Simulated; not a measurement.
Reactions of C₂H₉BGe (`C[B](C)[GeH3]`).

Isolated molecules relaxed with PBE0-D4/def2-TZVP; ΔE leaves out vibrations. CCSD(T)/CBS adds triple-zeta CCSD(T) − MP2 to the extrapolated MP2 energy (def2 sets, frozen cores). This one scheme is used for every species. DFT in def2-TZVPP. B3LYP here is the variant with VWN-RPA as its local correlation; programs differ in this. Elements past krypton have def2 core potentials. For Ge, Mo outer-core shells are correlated without core-valence functions, which leaves a few kJ/mol of doubt a bond. Scalar relativity is left out up to krypton. One conformer a species, not always the lowest.

| reaction | PBE-D4 (kJ/mol) | CCSD/CBS(def2) (kJ/mol) | B3LYP-D4 (kJ/mol) | CCSD(T)/CBS(def2) (kJ/mol) |
| --- | --- | --- | --- | --- |
| `C[B](C)[GeH3]` + `[O]=[Mo]([OH])([OH])([Cl])[Cl]` → `C[O][Mo](=[O])([OH])([Cl])[Cl]` + `C[BH][GeH3]` | 80 | 82 | 74 | 80 |
| `C[B](C)[GeH3]` + `BN[SiH2]C` → `BN(C)[SiH2]C` + `C[BH][GeH3]` | 86 | 86 | 84 | 86 |
| `C[B](C)[GeH3]` + `OC#C[SiH3]` → `[SiH3]C#C[O][GeH3]` + `CBC` | -36 | -46 | -52 | -45 |
| `C[B](C)[GeH3]` + `CCN` → `CC[NH][GeH3]` + `CBC` | 7 | -5 | -5 | -4 |
| `C[B](C)[GeH3]` + `FC1=CN1` → `C[B](F)[GeH3]` + `CC1=CN1` | -203 | -223 | -214 | -220 |
| `C[B](C)[GeH3]` + `N[SiH2][SiH2][SiH3]` → `[SiH3][SiH2][SiH2][GeH3]` + `CB(C)N` | -136 | -125 | -131 | -127 |
| `C[B](C)[GeH3]` + `FC1CC1` → `F[C@H]1C[C@@H]1[GeH3]` + `CBC` | 15 | 6 | 9 | 6 |
| `C[B](C)[GeH3]` + `FC[SiH2]F` → `CB(C)[SiH2]F` + `F[CH2][GeH3]` | 22 | 28 | 24 | 28 |
| `C[B](C)[GeH3]` + `NBS` → `NB[S][GeH3]` + `CBC` | -44 | -49 | -51 | -49 |
| `C[B](C)[GeH3]` + `O[B-]1(Cl)OC(C(F)(F)F)=CC(C(F)(F)F)=[O+]1` → `C[B](Cl)[GeH3]` + `C[B-]1(O)OC(C(F)(F)F)=CC(C(F)(F)F)=[O+]1` | -4 | -4 | -3 | -6 |

Largest T1 diagnostic: 0.024, for `[O]=[Mo]([OH])([OH])([Cl])[Cl]`.

Wall-clock times of runs on species here (6 to 21 atoms): PBE-D4/def2-TZVPP single point (27 runs), 1.1 to 11 s each on 2 to 11 threads, plus one NVIDIA H100 GPU for 3 of the runs; PBE0-D4/def2-TZVP vibrational analysis (21 runs), 35 s to 4.6 min each on 2 to 8 threads, plus one NVIDIA H100 GPU for 2 of the runs. They ran on various AMD EPYC, Arm Neoverse and Intel Xeon processors (where recorded). Some hosts and some GPUs were shared, so the times are rough. The program was a development build.
